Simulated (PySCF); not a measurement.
Species: 7-fluoro-1H-indole, C8H6FN.
Cartesian coordinates in Å at the PBE0-D3(BJ)/def2-SVP level; atoms count from 1:
```xyz
16
C8H6FN angstrom
F     -0.3744    2.5668   -0.6631
C     -0.6131    1.2605   -0.4982
C     -1.8927    0.7844   -0.3024
C     -2.1092   -0.5987   -0.1306
C     -1.0620   -1.5052   -0.1525
C      0.2474   -1.0282   -0.3518
C      1.5433   -1.6376   -0.4338
C      2.4501   -0.6295   -0.6440
N      1.7972    0.5768   -0.6991
C      0.4571    0.3645   -0.5241
H     -2.7212    1.4947   -0.2839
H     -3.1308   -0.9530    0.0230
H     -1.2471   -2.5729   -0.0177
H      1.7741   -2.6968   -0.3469
H      3.5311   -0.6793   -0.7607
H      2.2249    1.4795   -0.8426
```

Computed with PySCF at CAM-B3LYP/def2-SVPD, non-relativistic, on one gas-phase PBE0-D3(BJ)/def2-SVP geometry that isn't relaxed in the solvent. The solvent is an IEF-PCM continuum (Bondi radii, 1.10 Å for H, scaled by 1.2), and excitations are vertical TDDFT with non-equilibrium linear response and a frozen core. Only the electrostatic response of the medium enters.

Gas-phase singlets (H = HOMO, L = LUMO):

```json
{"state": "S1", "E (eV)": "5.054", "λ (nm)": "245", "f": "0.042", "leading configurations": "H→L 42%, H-1→L 32%"}
{"state": "S2", "E (eV)": "5.193", "λ (nm)": "239", "f": "0.084", "leading configurations": "H→L 47%, H-1→L 25%"}
{"state": "S3", "E (eV)": "5.900", "λ (nm)": "210", "f": "0.002", "leading configurations": "H→L+1 93%"}
{"state": "S4", "E (eV)": "6.395", "λ (nm)": "194", "f": "0.686", "leading configurations": "H→L+2 55%, H-1→L 36%"}
{"state": "S5", "E (eV)": "6.428", "λ (nm)": "193", "f": "0.004", "leading configurations": "H-1→L+1 82%"}
```

How does the list change in tetrahydrofuran (ε = 7.426)?

| state | E (eV) | λ (nm) | f | leading configurations | change by rank (eV) |
| --- | --- | --- | --- | --- | --- |
| S1 | 5.016 | 247 | 0.098 | H→L 68%, H-1→L 16% | -0.038 |
| S2 | 5.135 | 241 | 0.077 | H-1→L 43%, H→L+1 30% | -0.058 |
| S3 | 6.003 | 207 | 0.004 | H→L+2 92% | +0.103 |
| S4 | 6.199 | 200 | 0.986 | H→L+1 60%, H-1→L 36% | -0.196 |
| S5 | 6.523 | 190 | 0.004 | H-1→L+2 82% | +0.095 |

How does the list change in acetonitrile (ε = 35.69)?

```tsv
state	E (eV)	λ (nm)	f	leading configurations	change by rank (eV)
S1	5.017	247	0.094	H→L 69%, H-1→L 16%	-0.037
S2	5.135	241	0.069	H-1→L 44%, H→L+1 31%	-0.058
S3	6.004	206	0.004	H→L+2 92%	+0.104
S4	6.219	199	0.952	H→L+1 59%, H-1→L 37%	-0.176
S5	6.525	190	0.004	H-1→L+2 84%	+0.097
```

The ground-state energy changes by -0.253 eV from gas to acetonitrile. By how much does the total energy of gas-phase S4 change?

E(S4) = E(S0) + excitation energy, so it changes by -0.253 − 0.176 = -0.429 eV: it is lowered more than the ground state, which is what a red shift means. This is the vertical state, with the slow part of the continuum still set for S0.

How do the frontier levels move from gas to acetonitrile?

```csv
orbital,gas (eV),solvent (eV),change (eV)
LUMO+2,1.41,1.46,+0.05
LUMO+1,1.26,1.37,+0.11
LUMO,0.55,0.53,-0.02
HOMO,-7.30,-7.31,-0.01
HOMO-1,-7.88,-7.90,-0.02
HOMO-2,-9.41,-9.45,-0.04
HOMO-3,-11.21,-11.26,-0.05
```

The HOMO–LUMO gap goes from 7.85 to 7.84 eV. Rows go by rank; for LUMO+1 and LUMO+2 the atom shares or the degeneracy differ between the runs, so the row needn't follow one orbital.

Hardware: one thread, Arm Neoverse V1, no GPU, on a shared host. Cost: 58 s of wall time. This is the whole response run at CAM-B3LYP/def2-SVPD in acetonitrile, SCF included.
